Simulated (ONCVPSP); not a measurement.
**PBEsol ONCV dataset for Ac, scalar-relativistic all-electron reference.**

Ac, optimised norm-conserving Vanderbilt (ONCV), made with ONCVPSP 4.0.1 (PBEsol, scalar-relativistic). Core [Xe] 4f14 5d10, reference 6s2 6p6 6d1 (charge +2). Waves: 6s: rc 2.70 bohr, ncon 4, nbas 7, qcut 4.6 1/bohr, 2 projectors, debl 0.6 Ha; 6p: rc 2.75 bohr, ncon 5, nbas 9, qcut 5.1 1/bohr, 2 projectors, debl 1.2 Ha; 6d: rc 3.60 bohr, ncon 4, nbas 9, qcut 3.4 1/bohr, 2 projectors, debl 3.9 Ha; f scattering state at 0.46 Ha: rc 3.95 bohr, ncon 3, nbas 7, qcut 3 1/bohr, 3 projectors, debl 3.1 Ha. Local part: polynomial inside 2.35 bohr (lpopt 2, dvloc0 0 Ha). Core correction: Teter function, fcfact 3.5, rcfact 1.5.

In the s channel the program set the typed energies aside and used -1.953, 0.050 Ha. In the f channel the program set the typed energies aside and used -0.447, 2.653, 5.753 Ha.

All-electron outer shells of the reference configuration (PBEsol, scalar-relativistic, ld1.x):

```json
{"shell": "6p", "level (eV)": "-32.52", "outermost node (bohr)": "0.95", "outermost maximum (bohr)": "1.75"}
{"shell": "6d", "level (eV)": "-13.33", "outermost node (bohr)": "1.17", "outermost maximum (bohr)": "2.49"}
```

**Question.** Estimate the cutoffs (Ha) at which the residual kinetic energy of the hardest occupied pseudo-wave falls to 1 and 0.1 mHa per electron.

**Answer.** 8.9 Ha and 11 Ha. The cutoffs count occupied waves only; projector 3 of the f channel, the hardest unoccupied one, needs 66 Ha at the loose tolerance.

**Question.** What does a ghost test show?

**Answer.** No bound ghost flagged; GHOST(+) flagged for f at 149.3 eV, f at 321.5 eV.

**Question.** Which valence shell sets the plane-wave cutoff?

**Answer.** 6p: 9 Ha for 1 mHa per electron, against 7 Ha for 6s.

**Question.** Tests: 6s2 6p6 6d1 7s2; 6s2 6p6 6d1 7s1; 6s2 6p6 6d0; 6s2 6p6 6d0 7s2 7p1. Which has the largest error in its energy relative to the reference configuration, and how large is it?

**Answer.** 6s2 6p6 6d0 7s2 7p1, with -14 meV (all-electron minus pseudo) on -16.09 eV.

The ONCVPSP run behind this took 8.8 s on one thread (processor not recorded).
